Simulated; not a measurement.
Cu(NCMe)Cl (C₂H₃ClCuN). Total charge 0; singlet. Geometry B3LYP-D4/def2-SVP, basis def2-TZVP.

Cartesian coordinates in Å:
```
Cu 2.664 0.395 0.370
N 0.847 0.127 0.118
C -0.287 -0.041 -0.039
C -1.711 -0.253 -0.238
H -2.188 -0.519 0.718
H -1.873 -1.069 -0.958
H -2.178 0.665 -0.627
Cl 4.726 0.696 0.655
```

```csv
run,HOMO (eV),LUMO (eV)
A,-8.82,1.10
B,-6.18,-1.35
C,-5.33,-1.91
D,-5.49,-1.70
E,-7.92,0.16
F,-6.58,-0.97
```

HSE06 is defined as in plane-wave codes, on full-range PBE exchange.

The runs used CAM-B3LYP, HSE06, PBE, PBE0, r2SCAN, ωB97M-V. Estimate which is which.

A ωB97M-V (range-separated); B HSE06 (range-separated); C PBE (0 % exact exchange); D r2SCAN (0 % exact exchange); E CAM-B3LYP (range-separated); F PBE0 (25 % exact exchange). Exact exchange lowers occupied and raises empty levels; among semilocal functionals meta-GGAs tend to open the gap a little, and such runs are hard to tell apart. The gap grows from 3.42 eV (PBE) to 9.92 eV (ωB97M-V).

Run times: 6 timed runs behind this (inputs of 8 atoms) took 1.6 to 6.5 s of wall time each (median 2.5 s), on 4 threads of Arm Neoverse V2. Among them: wB97M-V/def2-TZVP single point, 6.5 s. The hosts were shared, so the times are rough. The program was a development build.
